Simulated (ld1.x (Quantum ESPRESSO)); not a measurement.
How hard is this vanadium (V) PAW potential?

ld1.x (Quantum ESPRESSO) 7.5 input, shortened:

```
&input
   title='V', zed=23., rel=1, dft='PBESOL', iswitch=3,
   config='[Ar] 3d4 4s1 4p0'
 /
 &inputp
   pseudotype=3, lpaw=.true., tm=.true., lloc=-1, rcloc=2.00,
   nlcc=.false.,
   which_augfun='BESSEL', rmatch_augfun=0.85
 /
6
4S  1  0   1.00   0.00  1.95  2.65  0.0
4S  1  0   0.00   1.75  1.95  2.65  0.0
4P  2  1   0.00   0.00  3.45  3.90  0.0
4P  2  1   0.00   0.60  3.45  3.90  0.0
3D  3  2   4.00   0.00  1.05  1.40  0.0
3D  3  2   0.00   3.90  1.05  1.40  0.0
 &test
   configts(1)='3d4 4s1 4p0'
 /
```

The pseudo-atom Hamiltonian at the reference potential is diagonalised in spherical Bessel functions j_l(qr) that vanish at 20 bohr, with q² up to the cutoff. All-electron valence levels (Ry): 4s -0.2854, 4p -0.0752, 3d -0.1794.

How do the lowest levels (Ry) of each channel move with the cutoff, and are there ghosts?

| cutoff (Ry) | s #1 | p #1 | p #2 | d #1 | d #2 | f #1 | Σ f·Δε (mRy) |
| --- | --- | --- | --- | --- | --- | --- | --- |
| 8 | -0.2853 | -0.0752 | 0.0474 | 0.0449 | 0.1184 | 0.1035 | 897.3 |
| 12 | -0.2854 | -0.0752 | 0.0474 | 0.0405 | 0.1038 | 0.1035 | 879.8 |
| 21 | -0.2854 | -0.0752 | 0.0474 | -0.0439 | 0.0592 | 0.1035 | 542.0 |
| 30 | -0.2854 | -0.0752 | 0.0474 | -0.1304 | 0.0548 | 0.1035 | 196.3 |
| 45 | -0.2854 | -0.0752 | 0.0474 | -0.1756 | 0.0536 | 0.1035 | 15.5 |
| 55 | -0.2854 | -0.0752 | 0.0474 | -0.1789 | 0.0535 | 0.1035 | 2.3 |
| 80 | -0.2854 | -0.0752 | 0.0474 | -0.1792 | 0.0535 | 0.1035 | 1.0 |
| 100 | -0.2854 | -0.0752 | 0.0474 | -0.1794 | 0.0535 | 0.1035 | 0.2 |
| 400 | -0.2854 | -0.0752 | 0.0474 | -0.1794 | 0.0535 | 0.1035 | 0.0 |

Result: no extra level below or beside the all-electron valence levels (s, p, d, f tested); 10 mRy is reached at 50 Ry and 1 mRy at 80 Ry.

Its largest configuration-test error is -887 meV.

The run behind this needed 1.9 s of wall time on one thread (processor not recorded).
